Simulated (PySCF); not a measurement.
Constitutional and geometric isomers with formula C2H4Si. All species are isolated molecules in the gas phase. Strings in code marks are SMILES.

Calculation: PBE-D3(BJ)/def2-TZVP // ωB97X-D3(BJ)/def2-TZVP in PySCF. Excitations are Tamm–Dancoff values on a coarser integration grid. The basis has no diffuse functions, so Rydberg states are missing or too high.

```json
[
 {"species": "`C#C[SiH3]`", "T1 excitation (TDA) (eV)": "–", "S1–T1 gap (TDA) (eV)": "–"},
 {"species": "`C1=C[SiH2]1`", "T1 excitation (TDA) (eV)": "4.61", "S1–T1 gap (TDA) (eV)": "0.73"},
 {"species": "`C1=[SiH]C1`", "T1 excitation (TDA) (eV)": "2.22", "S1–T1 gap (TDA) (eV)": "1.76"},
 {"species": "`[SiH2]=C=C`", "T1 excitation (TDA) (eV)": "2.61", "S1–T1 gap (TDA) (eV)": "?"}
]
```

### Question
What belongs in the gaps?

### Answer

- `[SiH2]=C=C`, S1–T1 gap (TDA) (eV): 1.09
